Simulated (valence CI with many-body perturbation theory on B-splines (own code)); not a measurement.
**Energy levels of Th24+**

Calculated by relativistic CI+MBPT: six valence electrons over a frozen Dirac-Fock core [Kr] 4d10 4f14, a basis of 9 s, 9 p, 8 d, 6 f, 3 g, 1 h functions for each j, with the one-electron correlation potential Σ1 (screened to all orders), the two-electron term Σ2, the three-electron term Σ3, Breit, model QED; selected single and double excitations, second order for the rest, scaled by the run's own slope (own B-spline code, finite nucleus).

No measured levels were compared; by estimate levels hold to about 250 cm⁻¹ or 0.2 % of their energy and the worst to 1 %, as in measured heavy ions of charge 2 to 7; those with d or f electrons hold less well. Among the levels kept, up to 290 cm⁻¹ of a level comes from second order outside the variational space, and about a tenth of that is noise between levels of different J, which matters for small intervals. The list stops below the first excitations out of the core.

Levels 1 to 14 of 14, with energies above the lowest level, (5s^2 5p1/2^2 5p3/2^2) J=2. "Leading %" is the weight of the configuration and term that name the level; weights of strongly mixed levels are sums over their largest components and can fall short. In the jj column 3d3/2^4 stands for four electrons in 3d with j = 3/2. Lifetimes count E1, E2, E3, M1 and M2 decay at the calculated energies, and are blank where another channel may lead or the interval is too uncertain; long ones can be off by a factor of two.

| No. | Configuration | Term | J | E (cm⁻¹) | Leading % | g | Lifetime | Leading jj |
| --- | --- | --- | --- | --- | --- | --- | --- | --- |
| 1 | 5s2 5p4 | 3P | 2 | 0 | 69 | 1.346 |  | 5s^2 5p1/2^2 5p3/2^2 (99 %) |
| 2 | 5s2 5p4 | 1S | 0 | 41281 | 62 |  | 302 ms | 5s^2 5p1/2^2 5p3/2^2 (99 %) |
| 3 | 5s2 5p4 | 3P | 1 | 451540 | 99 | 1.499 | 518 ns | 5s^2 5p1/2 5p3/2^3 (99 %) |
| 4 | 5s2 5p4 | 1D | 2 | 472330 | 69 | 1.151 | 928 ns | 5s^2 5p1/2 5p3/2^3 (99 %) |
| 5 | 5s2 5p3 5d | 3D° | 2 | 770700 | 30 | 1.053 | 139 ps | 5s^2 5p1/2^2 5p3/2 5d3/2 (97 %) |
| 6 | 5s2 5p3 5d | 3D° | 1 | 782910 | 28 | 1.148 | 67.5 ps | 5s^2 5p1/2^2 5p3/2 5d3/2 (95 %) |
| 7 | 5s2 5p3 5d | 3P° | 0 | 783310 | 59 |  | 55.2 ns | 5s^2 5p1/2^2 5p3/2 5d3/2 (98 %) |
| 8 | 5s2 5p3 5d | 3F° | 3 | 787650 | 28 | 1.126 | 47.5 ns | 5s^2 5p1/2^2 5p3/2 5d3/2 (94 %) |
| 9 | 5s2 5p3 5d | 3F° | 4 | 859610 | 48 | 1.268 | 153 μs | 5s^2 5p1/2^2 5p3/2 5d5/2 (99 %) |
| 10 | 5s2 5p3 5d | 3P° | 2 | 861390 | 20 | 1.293 | 25.2 ps | 5s^2 5p1/2^2 5p3/2 5d5/2 (83 %) |
| 11 | 5s2 5p3 5d | 3D° | 3 | 921080 | 37 | 1.183 | 2.94 ps | 5s^2 5p1/2^2 5p3/2 5d5/2 (90 %) |
| 12 | 5s2 5p3 5d | 3P° | 1 | 933350 | 31 | 1.081 | 5.36 ps | 5s^2 5p1/2^2 5p3/2 5d5/2 (91 %) |
| 13 | 5s2 5p4 | 3P | 0 | 941010 | 62 |  | 218 ns | 5s^2 5p3/2^4 (98 %) |
| 14 | 5s 5p5 | 3P° | 2 | 979850 | 78 | 1.450 | 3.69 ps | 5s 5p1/2^2 5p3/2^3 (78 %) |

The ionisation energy to 5s2 5p3 2P°_3/2 of the next ion comes out as 695.55 eV (NIST: 720 ± 40 eV (theoretical)). All 14 levels together are meant to be complete up to 1018300 cm⁻¹.

Time and hardware: the run behind this needed 7.6 min of wall time on one thread of Intel Xeon at 2.3 GHz. The host was shared with other jobs, which can slow a run.
